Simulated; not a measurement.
Ti12+, 10 electrons, occupied as [Ne]. All-electron calculation, scalar-relativistic Kohn-Sham, Wu-Cohen GGA, spin-polarised, spherical densities, point nucleus. Program: a radial shooting solver on a logarithmic mesh with Libxc functionals.

Radial electron density D(r) = 4 pi r^2 rho(r):

```
   r/bohr * D(r) (the largest magnitude, 26.5, reaches the edge; | marks zero)
 0.005521 |    *
 0.006078 |     *
 0.006744 |      *
 0.007423 |       *
 0.008171 |        *
 0.008995 |          *
 0.009981 |           *
  0.01099 |             *
  0.01209 |                *
  0.01331 |                  *
  0.01477 |                     *
  0.01626 |                        *
   0.0179 |                           *
   0.0197 |                              *
  0.02169 |                                 *
  0.02406 |                                     *
  0.02649 |                                        *
  0.02916 |                                            *
  0.03209 |                                              *
  0.03561 |                                                 *
   0.0392 |                                                   *
  0.04315 |                                                    *
   0.0475 |                                                     *
   0.0527 |                                                    *
  0.05801 |                                                   *
  0.06386 |                                                 *
  0.07029 |                                               *
  0.07799 |                                            *
  0.08585 |                                          *
   0.0945 |                                        *
    0.104 |                                      *
   0.1154 |                                      *
   0.1271 |                                       *
   0.1399 |                                         *
    0.154 |                                            *
   0.1695 |                                               *
    0.188 |                                                   *
    0.207 |                                                     *
   0.2278 |                                                      *
   0.2508 |                                                     *
   0.2783 |                                                  *
   0.3063 |                                             *
   0.3372 |                                       *
   0.3712 |                                *
   0.4118 |                        *
   0.4533 |                 *
    0.499 |            *
   0.5493 |       *
   0.6095 |   *
   0.6709 | *
   0.7385 |*
   0.8129 |*
    0.902 *
   0.9929 *
    1.093 *
```

D(r) has 2 maxima, at r = 0.0479, 0.230 bohr, and minima at 0.112 bohr, inside which lie 2.16 electrons.

Cost: the run behind this needed 0.1 s of wall time on one thread (processor not recorded).
